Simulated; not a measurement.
The polonium ion Po13+, 71 electrons, occupied as [Xe] 4f14 5d3. Method: scalar-relativistic Kohn-Sham, PBE, spin-unpolarised, spherical densities, point nucleus; computed with a radial shooting solver on a logarithmic mesh with Libxc functionals.

Radial electron density D(r) = 4 pi r^2 rho(r):

```
   r/bohr * D(r) (the largest magnitude, 160, reaches the edge; | marks zero)
0.0006843 |  *
 0.000784 |  *
0.0008982 |   *
 0.001029 |    *
 0.001179 |     *
 0.001351 |      *
 0.001547 |        *
 0.001773 |         *
 0.002031 |           *
 0.002327 |              *
 0.002666 |                *
 0.003055 |                   *
   0.0035 |                      *
 0.004009 |                         *
 0.004593 |                            *
 0.005263 |                               *
 0.006029 |                                  *
 0.006908 |                                    *
 0.007914 |                                      *
 0.009067 |                                       *
  0.01039 |                                        *
   0.0119 |                                       *
  0.01363 |                                      *
  0.01562 |                                    *
   0.0179 |                                   *
   0.0205 |                                   *
  0.02349 |                                    *
  0.02691 |                                       *
  0.03083 |                                           *
  0.03533 |                                                *
  0.04047 |                                                    *
  0.04637 |                                                      *
  0.05312 |                                                     *
  0.06086 |                                                  *
  0.06973 |                                             *
  0.07989 |                                          *
  0.09153 |                                          *
   0.1049 |                                              *
   0.1201 |                                                  *
   0.1376 |                                                   *
   0.1577 |                                               *
   0.1807 |                                        *
    0.207 |                                *
   0.2371 |                             *
   0.2717 |                              *
   0.3113 |                                 *
   0.3566 |                                  *
   0.4086 |                              *
   0.4681 |                       *
   0.5363 |                *
   0.6144 |           *
   0.7039 |         *
   0.8064 |       *
   0.9239 |     *
    1.059 |   *
    1.213 | *
    1.389 |*
    1.592 *
    1.824 *
    2.089 *
    2.394 *
    2.743 *
    3.142 *
```

D(r) has 4 maxima, at r = 0.0101, 0.0479, 0.133, 0.340 bohr, and minima at 0.0199, 0.0852, 0.241 bohr, inside which lie 1.87, 10.92, 30.04 electrons.

The run behind this needed 0.15 s (wall time) on one thread (processor not recorded).
